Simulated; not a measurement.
Reactions of AlBF$_{2}$H$_{2}$ (`F[BH][AlH][F]`).

Program: an electronic-structure code. Geometries: PBE0-D4/def2-TZVP. ΔE: electronic, gas phase. CCSD(T)/CBS adds triple-zeta CCSD(T) − MP2 to the extrapolated MP2 energy (def2 sets, frozen cores). This one scheme is used for every species. DFT in def2-TZVPP. B3LYP here is the variant with VWN-RPA as its local correlation; programs differ in this. Each species was taken in one conformer, which may not be the lowest.

| reaction | B3LYP-D4 (eV) | CCSD(T)/def2-SVP (eV) | PBE-D4 (eV) |
| --- | --- | --- | --- |
| `F[BH][AlH][F]` + `O[SiH2]O` → `O[SiH2]OBF` + `[F][AlH2]` | -2.01 | -2.19 | -1.84 |
| `F[BH][AlH][F]` + `CNC` → `CN(C)BF` + `[F][AlH2]` | -2.01 | -2.15 | -1.92 |
| `F[BH][AlH][F]` + `[SiH3][SiH3]` → `FB[SiH2][SiH3]` + `[F][AlH2]` | -0.21 | -0.21 | -0.23 |
| `F[BH][AlH][F]` + `OBF` → `O[B](F)[AlH][F]` + `BF` | -0.10 | -0.05 | -0.11 |
| `F[BH][AlH][F]` + `CF` → `F[CH2][AlH][F]` + `BF` | -0.18 | -0.13 | -0.12 |
| `F[BH][AlH][F]` + `C[Si](C)(C)O` → `C[Si](C)(C)OBF` + `[F][AlH2]` | -2.14 | -2.34 | -1.97 |
| `F[BH][AlH][F]` + `BO` → `BOBF` + `[F][AlH2]` | -1.73 | -1.84 | -1.55 |

Give the CCSD(T)/CBS values in the same order. (An estimate is asked.)

The calculation gave: -1.97, -2.00, -0.21, -0.10, -0.16, -2.10, -1.73 eV.

Largest T1 diagnostic: 0.015, for `FB[SiH2][SiH3]`.

Wall times of runs on species here: PBE0-D4/def2-TZVP vibrational analysis (16 runs), 2.1 s to 2.8 min each. They ran on 2 to 4 threads of various AMD EPYC, Arm Neoverse and Intel Xeon processors (where recorded), plus one NVIDIA H100 GPU for one of the runs. Some shared hosts and GPUs; development build.
